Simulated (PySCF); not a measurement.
PySCF input for B₂H₆O₄Si, SMILES [SiH2](B(O)O)B(O)O, r2SCAN/def2-TZVP. Geometry optimised at B3LYP-D3(BJ)/def2-SVP. This is a generated structure with no PubChem entry under its InChIKey; it may be hypothetical. One conformer was computed; it need not be the lowest.

```python
import numpy as np
from pyscf import gto, scf, dft, lo
from pyscf.data import radii
from pyscf.prop.polarizability import rks as pol

mol = gto.M(
    atom='''
    B    -1.62190512   -0.21479768   -0.04752391
    O    -1.66921125    1.02839569   -0.59746835
    O    -2.76221538   -0.95219950    0.03041503
    Si    0.14670606   -0.94977230    0.66757699
    B     1.58640822    0.31255782   -0.04549772
    O     2.92702886    0.10935745   -0.17551439
    O     1.10563897    1.53248369   -0.46630201
    H    -0.79737759    1.46174280   -0.62708530
    H    -3.51824858   -0.46861117   -0.33736715
    H     0.43188156   -2.36737466    0.27333307
    H     0.17970249   -0.91696843    2.16746132
    H     3.21623115   -0.76126450    0.12144553
    H     1.80148107    2.11618857   -0.80779957
    ''',
    basis='def2-TZVP',
    charge=0,
    spin=0,
    max_memory=1600,
    verbose=4,
)
mf = dft.RKS(mol, xc='r2scan').density_fit(auxbasis='def2-universal-jkfit')
mf.grids.level = 4
mf.conv_tol = 1e-10
mf.max_cycle = 100
mf.kernel()
mf.analyze()

# [left out here: the lines that compute and print the populations, bond orders, multipoles and polarizability]
```

Log of the run:

```
[...]
MO #252 energy= 7.3758760263453    occ= 0
MO #253 energy= 11.2602441768129   occ= 0
MO #254 energy= 15.1617359596697   occ= 0
MO #255 energy= 15.2653774213231   occ= 0
MO #256 energy= 43.5222236030335   occ= 0
MO #257 energy= 43.5666614745788   occ= 0
MO #258 energy= 43.6100225592303   occ= 0
MO #259 energy= 43.6734670785823   occ= 0
 ** Mulliken pop on meta-lowdin orthogonal AOs  **
 ** Mulliken pop  **
pop of  0 B 1s            1.99971
pop of  0 B 2s            0.75940
pop of  0 B 3s            0.00538
pop of  0 B 4s            0.00049
pop of  0 B 5s            0.00101
pop of  0 B 2px           0.76179
pop of  0 B 2py           0.60640
pop of  0 B 2pz           0.52469
pop of  0 B 3px           0.00758
pop of  0 B 3py           0.01349
pop of  0 B 3pz           0.00462
pop of  0 B 4px           0.00203
pop of  0 B 4py           0.00234
pop of  0 B 4pz           0.00062
pop of  0 B 3dxy          0.00337
pop of  0 B 3dyz          0.00296
pop of  0 B 3dz^2         0.00179
pop of  0 B 3dxz          0.00317
pop of  0 B 3dx2-y2       0.00342
pop of  0 B 4dxy          0.00098
pop of  0 B 4dyz          0.00037
pop of  0 B 4dz^2         0.00018
pop of  0 B 4dxz          0.00046
pop of  0 B 4dx2-y2       0.00066
pop of  0 B 4f-3          0.00068
pop of  0 B 4f-2          0.00036
pop of  0 B 4f-1          0.00044
pop of  0 B 4f+0          0.00064
pop of  0 B 4f+1          0.00055
pop of  0 B 4f+2          0.00049
pop of  0 B 4f+3          0.00019
pop of  1 O 1s            1.99995
pop of  1 O 2s            1.57577
pop of  1 O 3s            0.00302
pop of  1 O 4s            0.00104
pop of  1 O 5s            0.00003
pop of  1 O 2px           1.61057
pop of  1 O 2py           1.57213
pop of  1 O 2pz           1.73689
pop of  1 O 3px           0.00438
pop of  1 O 3py           0.00372
pop of  1 O 3pz           0.00229
pop of  1 O 4px           0.00072
pop of  1 O 4py           0.00028
pop of  1 O 4pz           0.00037
pop of  1 O 3dxy          0.00161
pop of  1 O 3dyz          0.00197
pop of  1 O 3dz^2         0.00226
pop of  1 O 3dxz          0.00127
pop of  1 O 3dx2-y2       0.00311
pop of  1 O 4dxy          0.00010
pop of  1 O 4dyz          0.00022
pop of  1 O 4dz^2         0.00021
pop of  1 O 4dxz          0.00010
pop of  1 O 4dx2-y2       0.00019
pop of  1 O 4f-3          0.00048
pop of  1 O 4f-2          0.00006
pop of  1 O 4f-1          0.00015
pop of  1 O 4f+0          0.00015
pop of  1 O 4f+1          0.00016
pop of  1 O 4f+2          0.00016
pop of  1 O 4f+3          0.00004
pop of  2 O 1s            1.99995
pop of  2 O 2s            1.58334
pop of  2 O 3s            0.00344
pop of  2 O 4s            0.00097
pop of  2 O 5s            0.00004
pop of  2 O 2px           1.42187
pop of  2 O 2py           1.74626
pop of  2 O 2pz           1.73114
pop of  2 O 3px           0.00509
pop of  2 O 3py           0.00341
pop of  2 O 3pz           0.00236
pop of  2 O 4px           0.00021
pop of  2 O 4py           0.00077
pop of  2 O 4pz           0.00043
pop of  2 O 3dxy          0.00364
pop of  2 O 3dyz          0.00272
pop of  2 O 3dz^2         0.00218
pop of  2 O 3dxz          0.00091
pop of  2 O 3dx2-y2       0.00118
pop of  2 O 4dxy          0.00020
pop of  2 O 4dyz          0.00020
pop of  2 O 4dz^2         0.00023
pop of  2 O 4dxz          0.00006
pop of  2 O 4dx2-y2       0.00011
pop of  2 O 4f-3          0.00050
pop of  2 O 4f-2          0.00012
pop of  2 O 4f-1          0.00009
pop of  2 O 4f+0          0.00021
pop of  2 O 4f+1          0.00017
pop of  2 O 4f+2          0.00008
pop of  2 O 4f+3          0.00004
pop of  3 Si 1s           1.99998
pop of  3 Si 2s           1.99975
pop of  3 Si 3s           1.08281
pop of  3 Si 4s           0.00217
pop of  3 Si 5s           0.00015
pop of  3 Si 2px          1.99989
pop of  3 Si 2py          1.99988
pop of  3 Si 2pz          1.99988
pop of  3 Si 3px          0.92254
pop of  3 Si 3py          0.86502
pop of  3 Si 3pz          0.87192
pop of  3 Si 4px          0.00519
pop of  3 Si 4py          0.00636
pop of  3 Si 4pz          0.00581
pop of  3 Si 5px          0.00060
pop of  3 Si 5py          0.00040
pop of  3 Si 5pz          0.00020
pop of  3 Si 6px          0.00003
pop of  3 Si 6py          0.00003
pop of  3 Si 6pz          0.00003
pop of  3 Si 3dxy         0.00444
pop of  3 Si 3dyz         0.00275
pop of  3 Si 3dz^2        0.00496
pop of  3 Si 3dxz         0.00173
pop of  3 Si 3dx2-y2      0.00329
pop of  3 Si 4dxy         0.00110
pop of  3 Si 4dyz         0.00045
pop of  3 Si 4dz^2        0.00240
pop of  3 Si 4dxz         0.00059
pop of  3 Si 4dx2-y2      0.00234
pop of  3 Si 4f-3         0.00079
pop of  3 Si 4f-2         0.00010
pop of  3 Si 4f-1         0.00012
pop of  3 Si 4f+0         0.00086
pop of  3 Si 4f+1         0.00005
pop of  3 Si 4f+2         0.00017
pop of  3 Si 4f+3         0.00040
pop of  4 B 1s            1.99971
pop of  4 B 2s            0.78994
pop of  4 B 3s            0.00543
pop of  4 B 4s            0.00045
pop of  4 B 5s            0.00103
pop of  4 B 2px           0.68753
pop of  4 B 2py           0.68340
pop of  4 B 2pz           0.50632
pop of  4 B 3px           0.01177
pop of  4 B 3py           0.00744
pop of  4 B 3pz           0.00318
pop of  4 B 4px           0.00279
pop of  4 B 4py           0.00207
pop of  4 B 4pz           0.00058
pop of  4 B 3dxy          0.00384
pop of  4 B 3dyz          0.00284
pop of  4 B 3dz^2         0.00162
pop of  4 B 3dxz          0.00316
pop of  4 B 3dx2-y2       0.00222
pop of  4 B 4dxy          0.00076
pop of  4 B 4dyz          0.00027
pop of  4 B 4dz^2         0.00019
pop of  4 B 4dxz          0.00037
pop of  4 B 4dx2-y2       0.00088
pop of  4 B 4f-3          0.00044
pop of  4 B 4f-2          0.00051
pop of  4 B 4f-1          0.00051
pop of  4 B 4f+0          0.00068
pop of  4 B 4f+1          0.00049
pop of  4 B 4f+2          0.00027
pop of  4 B 4f+3          0.00031
pop of  5 O 1s            1.99995
pop of  5 O 2s            1.57590
pop of  5 O 3s            0.00327
pop of  5 O 4s            0.00100
pop of  5 O 5s            0.00002
pop of  5 O 2px           1.61122
pop of  5 O 2py           1.54809
pop of  5 O 2pz           1.74687
pop of  5 O 3px           0.00389
pop of  5 O 3py           0.00431
pop of  5 O 3pz           0.00196
pop of  5 O 4px           0.00027
pop of  5 O 4py           0.00051
pop of  5 O 4pz           0.00041
pop of  5 O 3dxy          0.00119
pop of  5 O 3dyz          0.00197
pop of  5 O 3dz^2         0.00234
pop of  5 O 3dxz          0.00122
pop of  5 O 3dx2-y2       0.00370
pop of  5 O 4dxy          0.00010
pop of  5 O 4dyz          0.00014
pop of  5 O 4dz^2         0.00026
pop of  5 O 4dxz          0.00008
pop of  5 O 4dx2-y2       0.00024
pop of  5 O 4f-3          0.00018
pop of  5 O 4f-2          0.00009
pop of  5 O 4f-1          0.00012
pop of  5 O 4f+0          0.00020
pop of  5 O 4f+1          0.00017
pop of  5 O 4f+2          0.00007
pop of  5 O 4f+3          0.00043
pop of  6 O 1s            1.99995
pop of  6 O 2s            1.58241
pop of  6 O 3s            0.00337
pop of  6 O 4s            0.00099
pop of  6 O 5s            0.00005
pop of  6 O 2px           1.67791
pop of  6 O 2py           1.51615
pop of  6 O 2pz           1.71921
pop of  6 O 3px           0.00318
pop of  6 O 3py           0.00382
pop of  6 O 3pz           0.00262
pop of  6 O 4px           0.00095
pop of  6 O 4py           0.00024
pop of  6 O 4pz           0.00036
pop of  6 O 3dxy          0.00267
pop of  6 O 3dyz          0.00111
pop of  6 O 3dz^2         0.00160
pop of  6 O 3dxz          0.00184
pop of  6 O 3dx2-y2       0.00140
pop of  6 O 4dxy          0.00012
pop of  6 O 4dyz          0.00015
pop of  6 O 4dz^2         0.00018
pop of  6 O 4dxz          0.00009
pop of  6 O 4dx2-y2       0.00012
pop of  6 O 4f-3          0.00017
pop of  6 O 4f-2          0.00031
pop of  6 O 4f-1          0.00016
pop of  6 O 4f+0          0.00017
pop of  6 O 4f+1          0.00007
pop of  6 O 4f+2          0.00012
pop of  6 O 4f+3          0.00020
pop of  7 H 1s            0.62134
pop of  7 H 2s            0.00769
pop of  7 H 3s            0.00569
pop of  7 H 2px           0.00106
pop of  7 H 2py           0.00096
pop of  7 H 2pz           0.00140
pop of  8 H 1s            0.63595
pop of  8 H 2s            0.00801
pop of  8 H 3s            0.00580
pop of  8 H 2px           0.00073
pop of  8 H 2py           0.00115
pop of  8 H 2pz           0.00139
pop of  9 H 1s            1.06943
pop of  9 H 2s            0.00262
pop of  9 H 3s            0.00036
pop of  9 H 2px           0.00010
pop of  9 H 2py           0.00259
pop of  9 H 2pz           0.00021
pop of  10 H 1s           1.05824
pop of  10 H 2s           0.00272
pop of  10 H 3s           0.00032
pop of  10 H 2px          0.00005
pop of  10 H 2py          0.00002
pop of  10 H 2pz          0.00276
pop of  11 H 1s           0.61701
pop of  11 H 2s           0.00742
pop of  11 H 3s           0.00605
pop of  11 H 2px          0.00089
pop of  11 H 2py          0.00092
pop of  11 H 2pz          0.00146
pop of  12 H 1s           0.63075
pop of  12 H 2s           0.00820
pop of  12 H 3s           0.00608
pop of  12 H 2px          0.00094
pop of  12 H 2py          0.00078
pop of  12 H 2pz          0.00129
 [note: PySCF takes these on meta-Lowdin orbitals]
 ** Mulliken atomic charges  **
charge of    0B =      0.28977
charge of    1O =     -0.52341
charge of    2O =     -0.51193
charge of    3Si =      0.21080
charge of    4B =      0.27901
charge of    5O =     -0.51017
charge of    6O =     -0.52169
charge of    7H =      0.36186
charge of    8H =      0.34697
charge of    9H =     -0.07530
charge of   10H =     -0.06411
charge of   11H =      0.36626
charge of   12H =      0.35195
Dipole moment(X, Y, Z, Debye):  2.07237,  0.88961, -0.67355
Mulliken charges [ 0.2725 -0.4337 -0.4254 -0.0721  0.3073 -0.4151 -0.5     0.3596  0.3153
 -0.038  -0.0323  0.3403  0.3215] spin [0. 0. 0. 0. 0. 0. 0. 0. 0. 0. 0. 0. 0.]
lowdin charges [-9.812e-01  1.852e-01  1.821e-01  3.864e-01 -9.520e-01  1.838e-01
  1.606e-01  2.087e-01  2.097e-01 -8.900e-03 -7.000e-04  2.151e-01
  2.112e-01] spin [0. 0. 0. 0. 0. 0. 0. 0. 0. 0. 0. 0. 0.]
meta_lowdin charges [ 0.2898 -0.5234 -0.5119  0.2108  0.279  -0.5102 -0.5217  0.3619  0.347
 -0.0753 -0.0641  0.3663  0.352 ] spin [0. 0. 0. 0. 0. 0. 0. 0. 0. 0. 0. 0. 0.]
IAO charges [ 0.3076 -0.564  -0.5472  0.3037  0.2918 -0.5454 -0.5477  0.3743  0.3641
 -0.1018 -0.0902  0.3859  0.3689] spin [0. 0. 0. 0. 0. 0. 0. 0. 0. 0. 0. 0. 0.]
bond order B1-O2: Mayer 1.323, Wiberg (Lowdin) 2.035
bond order B1-O3: Mayer 1.317, Wiberg (Lowdin) 2.027
bond order O2-O3: Mayer 0.012, Wiberg (Lowdin) 0.113
bond order B1-Si4: Mayer 0.939, Wiberg (Lowdin) 1.031
bond order O2-Si4: Mayer 0.016, Wiberg (Lowdin) 0.114
bond order B1-B5: Mayer 0.021, Wiberg (Lowdin) 0.157
bond order Si4-B5: Mayer 0.982, Wiberg (Lowdin) 1.053
bond order B5-O6: Mayer 1.306, Wiberg (Lowdin) 2.031
bond order Si4-O7: Mayer -0.005, Wiberg (Lowdin) 0.106
bond order B5-O7: Mayer 1.163, Wiberg (Lowdin) 1.932
bond order O6-O7: Mayer 0.015, Wiberg (Lowdin) 0.111
bond order B1-H8: Mayer 0.020, Wiberg (Lowdin) 0.147
bond order O2-H8: Mayer 0.826, Wiberg (Lowdin) 0.901
bond order B1-H9: Mayer 0.028, Wiberg (Lowdin) 0.156
bond order O3-H9: Mayer 0.867, Wiberg (Lowdin) 0.932
bond order Si4-H10: Mayer 0.943, Wiberg (Lowdin) 0.885
bond order Si4-H11: Mayer 0.937, Wiberg (Lowdin) 0.872
bond order B5-H12: Mayer 0.020, Wiberg (Lowdin) 0.150
bond order O6-H12: Mayer 0.871, Wiberg (Lowdin) 0.942
bond order B5-H13: Mayer 0.030, Wiberg (Lowdin) 0.148
bond order O7-H13: Mayer 0.860, Wiberg (Lowdin) 0.933
dipole / D [ 2.0724  0.8896 -0.6736] traceless quadrupole (Buckingham) / D A [[ 5.821  -2.6322  1.559 ]
 [-2.6322 -1.8599 -0.586 ]
 [ 1.559  -0.586  -3.9611]]
ESP charges [ 0.6169 -0.6995 -0.6634 -0.1116  0.4535 -0.614  -0.6788  0.4409  0.4391
 -0.0435 -0.0334  0.4186  0.4752]
Isotropic polarizability 73.0012543644
Polarizability anisotropy 23.2353261186
 [note: both in bohr^3. PySCF takes this anisotropy from the diagonal elements only, so it depends on the axes; with the off-diagonal ones (xy 1.30, xz 1.42, yz -8.63) the true anisotropy is larger]
```

The calculation finished and met its thresholds.
